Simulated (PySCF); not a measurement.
# Identify the compound

The spectra below were simulated for a compound C₂H₈O₅SSi.

$^{1}$H NMR (600 MHz, computed): δ 4.63 (s, 2H), 4.60 (s, 2H), 3.85 (br s, 1H), 3.76 (s, 3H).

$^{13}$C{$^{1}$H} NMR (computed): δ 86.2 (CH2), 53.9 (CH3).

[PySCF 2.14.0 with density-fitted response routines: NMR shieldings at B3LYP/pcSseg-1/GIAO; structure optimised with PBE0-D3(BJ)/def2-SVP; one conformer; no solvent model; non-relativistic Hamiltonian; averaged over atoms made equivalent by symmetry, fast rotation or ring inversion]

Referencing at the same level of theory: TMS for $^{1}$H (σ = 31.38 ppm), $^{13}$C (σ = 179.24 ppm).

Task: Deduce the structure.

Result: 
1. Rings plus π bonds: 0.
2. 2 carbon signals for 2 carbons: no two carbons are equivalent.
3. Carbon types of the structure: 1 × CH2, 1 × CH3, leaving 3 H on heteroatoms.
4. δC 86.2: sp3 CH2 bonded to O and S; the inductive effect lowers its shielding.
5. δC 53.9: methyl carbon bonded to O; the inductive effect lowers its shielding.
6. δH 4.63: hydrogen on a silicon bonded to 2 O.
7. δH 4.60: hydrogen on an sp3 CH2 bonded to O and S; its carbon carries O, which withdraws density.
8. δH 3.85: hydrogen on an oxygen bonded to S; exchangeable, gas-phase position.
9. δH 3.76: hydrogen on a methyl carbon bonded to O; its carbon carries O, an electronegative neighbour.

The compound is SMILES CO[SiH2]OCS(=O)(=O)O.

The data come from this structure; uniqueness wasn't tested.

OH/NH shifts are gas-phase values; hydrogen bonding in solution moves them, usually downfield. Shifts are as computed. Against solution values, carbons near 30 ppm lie about +2 ppm off and those near 130 ppm about +6 ppm. Of 1211 compounds with measured shifts, 218 miss one by over three times the rms of a fit or turn the order of signals round; such compounds aren't used in these exercises. No couplings were computed; multiplicities are counted from neighbouring protons, with m where these are inequivalent, close in shift, in a saturated or five-membered ring or joined by F or P, and br s for small geminal =CH2 splittings.

The B3LYP/pcSseg-1 NMR shielding run behind this (17 atoms in its input) took 19 s (wall time) on one thread of AMD EPYC 9B45, with a peak memory of 1 GiB. The host was shared with other jobs.
